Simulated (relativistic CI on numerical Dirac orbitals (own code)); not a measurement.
## Crystal-field levels of Cf4+, 5f8

Calculated by Dirac-Coulomb-Breit CI, orbitals from a KLI potential per configuration, model QED, valence Slater integrals scaled by 0.7, one configuration in a parametric crystal field (own radial code).

Field parameters in Wybourne normalisation; cubic f-shell fields have B⁴₄ = √(5/14) B⁴₀ and B⁶₄ = −√(7/2) B⁶₀. The field is a parameter set, without covalency.

S and J are read from ⟨S²⟩ = S(S + 1) and ⟨J²⟩ = J(J + 1) of each level; they are not fictitious spins.

Oh, B40 = 8820, B60 = 1190 cm⁻¹, the lowest 16 levels:

```tsv
E (cm⁻¹)	Degeneracy	Irrep	S	J
0.0	1	A1	2.56	5.82
243	3	T1	2.58	5.87
514	3	T2	2.60	5.94
1334	1	A2	2.57	5.95
1405	2	E	2.51	5.85
1425	3	T2	2.54	5.91
4440	1	A1	2.26	4.22
4492	3	T1	2.25	4.18
4650	2	E	2.23	4.19
5926	3	T2	2.22	4.11
6671	3	T1	2.73	4.94
7194	3	T2	2.64	4.46
7732	3	T1	2.71	4.60
7768	2	E	2.70	4.77
9067	3	T2	2.45	3.31
10249	3	T1	2.62	3.50
```

Oh, B40 = -1910, B60 = -2160 cm⁻¹, the lowest 16 levels:

| E (cm⁻¹) | Degeneracy | Irrep | S | J |
| --- | --- | --- | --- | --- |
| 0.0 | 1 | A2 | 2.56 | 5.99 |
| 2.7 | 3 | T2 | 2.58 | 5.98 |
| 9.2 | 2 | E | 2.60 | 5.98 |
| 206 | 3 | T2 | 2.59 | 5.98 |
| 233 | 3 | T1 | 2.57 | 5.99 |
| 251 | 1 | A1 | 2.56 | 5.98 |
| 3431 | 1 | A1 | 2.20 | 4.02 |
| 3551 | 3 | T2 | 2.21 | 4.04 |
| 3976 | 3 | T1 | 2.24 | 4.07 |
| 4592 | 2 | E | 2.20 | 4.05 |
| 6291 | 3 | T2 | 2.75 | 4.97 |
| 6310 | 3 | T1 | 2.73 | 4.91 |
| 6385 | 2 | E | 2.70 | 4.77 |
| 7057 | 3 | T1 | 2.72 | 4.95 |
| 8683 | 3 | T2 | 2.36 | 2.34 |
| 8687 | 2 | E | 2.33 | 2.52 |

The next free-ion level lies 3797 cm⁻¹ above the lowest; the field splits the ground level into components whose J stays near 6 as long as their spread is small against that gap.

Levels of this model without a field, named by their leading LS term (the scale mimics covalency, so terms lie below those of the real free ion): 7F_6 0, 5D_4 3797, 7F_5 6377, 7F_2 8434, 7F_3 8916, 7F_0 11249, 7F_1 11316, 7F_6 13768 cm⁻¹.
